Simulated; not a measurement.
**Cost against result**

Saddle point of C2H6BCl, singlet (C₂H₆BCl ([CH3][B]([CH3])[Cl]) → C₂H₅B ([CH2][B][CH3]) + HCl; bonds formed: Cl2–H4; bonds broken: B1–Cl2, C3–H4), PBE0-D4/def2-TZVP structure:

B1  (-0.189, 0.099, 0.072)
Cl2  (-0.031, -1.096, -2.022)
C3  (-0.420, 1.368, -0.505)
H4  (0.333, 0.205, -1.518)
C5  (0.273, -0.915, 1.120)
H6  (-0.978, 1.584, -1.407)
H7  (-0.118, 2.244, 0.067)
H8  (-0.483, -1.691, 1.268)
H9  (1.211, -1.402, 0.850)
H10  (0.402, -0.396, 2.075)
(Å)

Barriers are electronic and count from the start structure reached by relaxing down the imaginary mode.

Computed with an electronic-structure code (basis: as named in each row); correlated methods freeze the cores. B3LYP uses VWN-RPA correlation. Extrapolation: Hartree–Fock as exp(−7.88 √X), correlation as X^−2.97.

Times are rough, for one single point on 4 threads of a shared host (Arm Neoverse V1).

The estimate by CCSD(T) at an estimated basis limit (MP2 extrapolated from triple and quadruple zeta, plus CCSD(T) − MP2 in triple zeta) is 3.225 eV.

| method | basis | time (s) | barrier (eV) | method less estimate |
| --- | --- | --- | --- | --- |
| HF | STO-3G | under 1 | 5.611 | 2.386 |
| PBE-D4 | STO-3G | under 1 | 4.168 | 0.943 |
| SPW92 | def2-SVP | under 1 | 2.891 | -0.335 |
| B3LYP-D4 | 6-31G | under 1 | 3.308 | 0.083 |
| PBE-D4 | def2-SVP | under 1 | 2.936 | -0.289 |
| PBE0-D4 | def2-SVP | under 1 | 3.204 | -0.021 |
| SPW92 | def2-TZVPP | under 1 | 2.816 | -0.410 |
| PBE-D4 | def2-TZVPP | 2 | 2.877 | -0.348 |
| BLYP-D4 | def2-TZVPP | 2 | 2.863 | -0.363 |
| B3LYP-D4 | def2-TZVPP | 2 | 3.077 | -0.149 |
| BHLYP-D4 | def2-TZVPP | 2 | 3.362 | 0.137 |
| PBE0-D4 | def2-TZVPP | 2 | 3.128 | -0.097 |
| CAM-B3LYP-D4 | def2-TZVPP | 2 | 3.223 | -0.002 |
| CCSD(T) | def2-SVP | 2 | 3.412 | 0.187 |
| wB97M-V | def2-SVP | 3 | 3.262 | 0.037 |
| r2SCAN-D4 | def2-TZVPP | 3 | 3.045 | -0.181 |
| r2SCAN0-D4 | def2-TZVPP | 3 | 3.216 | -0.009 |
| RPA on PBE | def2-TZVPP | 4 | 3.213 | -0.012 |
| B2PLYP | def2-TZVPP | 4 | 3.183 | -0.043 |
| PBE-QIDH | def2-TZVPP | 4 | 3.311 | 0.086 |
| wB97X-V | def2-TZVPP | 6 | 3.320 | 0.095 |
| wB97M-V | def2-TZVPP | 6 | 3.189 | -0.036 |
| B97M-V | def2-TZVPP | 6 | 3.170 | -0.056 |
| MP2 | def2-QZVPP | 14 | 3.230 | 0.005 |
| CCSD(T) | def2-TZVPP | 57 | 3.249 | 0.024 |

All methods are single points on the PBE0-D4 structures.

T1 diagnostic: at most 0.012.

Labels in which every atom is bracketed show which atoms are joined, not bond orders.
